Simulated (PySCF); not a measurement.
Molecule: `[Ti]([CH3])([CH3])([CH3])[CH3]`, C4H12Ti.

Geometry:
| atom | x (Å) | y (Å) | z (Å) |
| --- | --- | --- | --- |
| C1 | -0.291 | -1.427 | -1.444 |
| Ti2 | 0.008 | 0.011 | -0.004 |
| C3 | -0.054 | 1.880 | -0.857 |
| C4 | -1.488 | -0.152 | 1.398 |
| C5 | 1.826 | -0.292 | 0.910 |
| H6 | -1.103 | -1.113 | -2.123 |
| H7 | -0.568 | -2.386 | -0.973 |
| H8 | 0.633 | -1.569 | -2.032 |
| H9 | 0.701 | 2.528 | -0.379 |
| H10 | -1.053 | 2.329 | -0.714 |
| H11 | 0.160 | 1.817 | -1.938 |
| H12 | -2.471 | -0.148 | 0.896 |
| H13 | -1.374 | -1.096 | 1.958 |
| H14 | -1.439 | 0.696 | 2.103 |
| H15 | 2.057 | -1.372 | 0.918 |
| H16 | 2.627 | 0.244 | 0.372 |
| H17 | 1.786 | 0.073 | 1.951 |

Geometry PBE0-D3(BJ)/def2-SVP throughout; GIAO in PySCF, gas phase, one conformer, non-relativistic; equivalent atoms averaged; basis pcSseg-1.

Question: How do the absolute shieldings σ depend on the functional? (ppm; last column core-seconds on shared hosts with different chips, so compare them loosely; the GGAs took longer than the global hybrids here, which isn't the general rule, and the cause wasn't traced)

Answer: 
```tsv
functional	kind	C1/C3/C4/C5	Ti2	H6/H7/H8/H9/H10/H11/H12/H13/H14/H15/H16/H17	core-s
HF	Hartree–Fock	127.0	-1770.7	30.51	8.1
LDA	LDA	105.7	-2633.5	28.60	23
PBE	GGA	113.7	-2428.4	29.22	29
BLYP	GGA	109.1	-2446.2	29.45	28
BP86	GGA	111.8	-2452.1	29.25	28
OPBE	GGA	123.4	-2348.4	29.32	28
KT2	GGA	118.6	-2373.8	29.22	28
KT3	GGA	122.1	-2311.2	29.50	29
B97-D	GGA	113.3	-2500.4	29.44	28
B3LYP	global hybrid	110.2	-2414.3	29.57	16
PBE0	global hybrid	115.4	-2361.2	29.44	25
mPW1PW91	global hybrid	114.1	-2374.8	29.49	17
WP04	global hybrid	103.2	-2511.6	29.85	23
B97-2	global hybrid	116.6	-2388.3	29.55	22
BHandHLYP	global hybrid	113.6	-2267.0	29.84	22
CAM-B3LYP	range-separated hybrid	113.1	-2438.7	29.58	30
wB97X-D	range-separated hybrid	117.0	-2397.4	29.60	29
LC-wPBE	range-separated hybrid	121.7	-2398.9	29.63	42
```

Question: Which nucleus moves most, in ppm?

Answer: Ti2 (Ti bonded to 4 C): from -2633.5 ppm with LDA to -1770.7 ppm with HF. The smallest spread is 1.91 ppm, at H6/H7/H8/H9/H10/H11/H12/H13/H14/H15/H16/H17. Proton shifts span only some 12 ppm, so a few tenths of a ppm matter as much there as several ppm in carbon.

Hardware for the timed runs behind this: one thread of AMD EPYC 9R45 or Arm Neoverse V1. The machines were shared with other jobs.
